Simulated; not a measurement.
C2H8OSi, singlet: at the end structure of a reaction step.

The input file, in.yaml:

```yaml
crystal:
  periodic: [false, false, false]
  atoms:
    - {symbol: Si, position_ang: [-0.317553, 1.250183, 0.268135]}
    - {symbol: O, position_ang: [-0.528207, -0.859381, 0.193471]}
    - {symbol: C, position_ang: [0.471897, -1.729790, 0.728507]}
    - {symbol: C, position_ang: [-0.239708, 1.694032, -1.381956]}
    - {symbol: H, position_ang: [-0.473634, -0.825991, -0.778900]}
    - {symbol: H, position_ang: [-1.549874, 1.399103, 1.074879]}
    - {symbol: H, position_ang: [0.906859, 1.129642, 1.101545]}
    - {symbol: H, position_ang: [0.391769, -1.676558, 1.812293]}
    - {symbol: H, position_ang: [1.472445, -1.414011, 0.423172]}
    - {symbol: H, position_ang: [0.283996, -2.753641, 0.402560]}
    - {symbol: H, position_ang: [-1.121358, 1.993194, -1.936670]}
    - {symbol: H, position_ang: [0.703468, 1.793220, -1.906837]}
basis:
  gaussian: {orbitals: def2-TZVPP}
correlation: {method: ccsd_t}
```

Launched with

```bash
dft run in.yaml --threads 4 --pin off --events-out ev --progress --plain --max-ram 9574MiB
```

The run's output:

```
Functional definition: HF
  name "HF"
  cite "Fock, Z. Phys. 61, 126 (1930) doi:10.1007/BF01340294"
  parent pbe
  exchange = exact_x
  correlation = 0
1431 factors; integrals over basis functions are off by at most 1.1e-3 eV
mean field evaluation 1: about -12082.4817 eV, gradient 4.0e1 eV
mean field evaluation 2: about -12082.7052 eV, gradient 4.0e1 eV
mean field evaluation 4: about -12086.7366 eV, gradient 3.9e0 eV
mean field evaluation 8: about -12086.7990 eV, gradient 2.2e-1 eV
mean field evaluation 16: about -12082.4823 eV, gradient 4.0e1 eV
mean field -12086.79922717 eV, -444.1816788716 hartree, gradient 2.7e-6 eV, S^2 0.000000; 0 other end points of the search recorded, 0 dependent functions left out
8 core orbitals not correlated: weight in the atoms' cores, before any rotation towards them, 1.000 or more for the frozen orbitals, at most 0.000 for the correlated occupied ones
reference -12086.79922717 eV, -444.1816788716 hartree; 13, 13 occupied and 226, 226 virtual orbitals, 1431 factors
second order -19.95580194 eV of doubles, -0.00000000 eV of singles
cycle   1  -20.53645081 eV  change   -5.8e-1 eV  update   9.7e-2
cycle   2  -21.06301242 eV  change   -5.3e-1 eV  update   2.9e-2
cycle   3  -21.16918805 eV  change   -1.1e-1 eV  update   1.5e-2
cycle   4  -21.15886946 eV  change    1.0e-2 eV  update   4.5e-3
cycle   5  -21.15878106 eV  change    8.8e-5 eV  update   2.5e-3
cycle   6  -21.15933013 eV  change   -5.5e-4 eV  update   8.2e-4
cycle   7  -21.15896707 eV  change    3.6e-4 eV  update   3.4e-4
cycle   8  -21.15895658 eV  change    1.0e-5 eV  update   1.0e-4
cycle   9  -21.15899095 eV  change   -3.4e-5 eV  update   3.7e-5
cycle  10  -21.15897881 eV  change    1.2e-5 eV  update   1.4e-5
perturbative correction -0.81950049 eV, -0.0301160877 hartree
Total energy: -12108.77770647 eV, -444.9893730884 hartree
```

Time: 96 s of wall clock on 4 CPU threads of an Arm Neoverse V2; the host was shared. Peak host memory: 5.1 GiB.
